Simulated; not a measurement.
Program: an electronic-structure code.

Input:

```yaml
crystal:
  periodic: [false, false, false]
  atoms:
    - { symbol: In, position_ang: [1.330041, 0.538725, -0.429929] }
    - { symbol: F, position_ang: [2.729132, -0.814661, -0.234077] }
    - { symbol: O, position_ang: [-0.103568, 0.202705, -1.77955] }
    - { symbol: O, position_ang: [1.565738, 2.285876, 0.490591] }
    - { symbol: H, position_ang: [-0.110701, -0.59773, 0.94846] }
    - { symbol: Si, position_ang: [-1.483762, -1.105654, 0.534931] }
    - { symbol: H, position_ang: [-0.580466, 1.013828, -1.993952] }
    - { symbol: H, position_ang: [2.343065, 2.270805, 1.062662] }
    - { symbol: H, position_ang: [-2.330922, 0.060346, 0.166699] }
    - { symbol: H, position_ang: [-1.34073, -2.115118, -0.543785] }
    - { symbol: H, position_ang: [-2.017725, -1.739122, 1.77805] }
basis:
  gaussian: { orbitals: def2-SVP }
hamiltonian:
  xc: pbe0
neb:
  order_check: false
  images: 5
  f_tol: 0.05
  max_iterations: 8
  final_atoms:
    - { symbol: In, position: [0.19638542, -0.03776127, -0.6663843] }
    - { symbol: F, position: [2.12638091, -0.58740337, -0.30066422] }
    - { symbol: O, position: [0.12247374, 0.85652745, -2.44705028] }
    - { symbol: O, position: [1.31665721, 1.53278197, 0.70475678] }
    - { symbol: H, position: [2.03504379, 0.85869339, 0.59123761] }
    - { symbol: Si, position: [-1.7004698, -1.15609345, 0.61731158] }
    - { symbol: H, position: [1.00269928, 1.07522118, -2.77430912] }
    - { symbol: H, position: [1.13797389, 1.59269285, 1.65032791] }
    - { symbol: H, position: [-2.85927271, -0.22040306, 0.72985444] }
    - { symbol: H, position: [-2.1371192, -2.39244913, -0.09621939] }
    - { symbol: H, position: [-1.24065054, -1.52180657, 1.991239] }
  initial_path: idpp
```

Launched with:

```bash
$ dft run input.yaml --threads 2 --pin off --max-ram 3072MiB --backend cpu --events-out ev --progress --plain --runs-dir out
```

**Question.** What happens when this is run?

**Answer.** The program refused the input.

```
Error: 11 input errors — fix all and re-run
  1. invalid value for `neb.final_atoms`: atom 0 takes position alone, and under basis.gaussian position_ang alone
  2. invalid value for `neb.final_atoms`: atom 1 takes position alone, and under basis.gaussian position_ang alone
  3. invalid value for `neb.final_atoms`: atom 2 takes position alone, and under basis.gaussian position_ang alone
  4. invalid value for `neb.final_atoms`: atom 3 takes position alone, and under basis.gaussian position_ang alone
  5. invalid value for `neb.final_atoms`: atom 4 takes position alone, and under basis.gaussian position_ang alone
  6. invalid value for `neb.final_atoms`: atom 5 takes position alone, and under basis.gaussian position_ang alone
  7. invalid value for `neb.final_atoms`: atom 6 takes position alone, and under basis.gaussian position_ang alone
  8. invalid value for `neb.final_atoms`: atom 7 takes position alone, and under basis.gaussian position_ang alone
  9. invalid value for `neb.final_atoms`: atom 8 takes position alone, and under basis.gaussian position_ang alone
 10. invalid value for `neb.final_atoms`: atom 9 takes position alone, and under basis.gaussian position_ang alone
 11. invalid value for `neb.final_atoms`: atom 10 takes position alone, and under basis.gaussian position_ang alone
```

The PBE0/def2-SVP path search behind this (11 atoms in its input) lasted 0.04 s of wall time on 2 threads of Arm Neoverse N1. The host was shared with other jobs. The program was a development build.
